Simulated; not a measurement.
Question: The mean radii <r> (bohr) of the occupied orbitals of an atom or ion are listed with their occupations. Method: scalar-relativistic Kohn-Sham, PBE, spin-unpolarised, spherical densities, finite nucleus; Fermi nuclear charge, rms radius of each element as measured or else 0.836 A^(1/3) + 0.57 fm; computed with a radial shooting solver on a logarithmic mesh with Libxc functionals.

orbital  occ.      <r>
1s          2  0.01529
2s          2  0.06431
2p          6  0.05882
3s          2   0.1659
3p          6   0.1684
3d         10   0.1528
4s          2   0.3629
4p          6   0.3877
4d         10   0.4050
4f         14   0.4133
5s          2   0.7662
5p          6   0.8490
5d          4   0.9756

Name the element and its charge.

Answer: Z = 85, astatine, charge +13: At13+ in [Xe] 4f14 5d4. The 1s radius gives Z: for a bare nucleus <r> = (2 gamma + 1)/(2Z) with gamma = sqrt(1 - (Z/c)^2), 0.01511 bohr for Z = 85, and screening makes it slightly larger (0.01529 here). The occupations add up to 72, and the charge is Z minus that.

The run behind this took 0.14 s of wall time on one thread (processor not recorded).
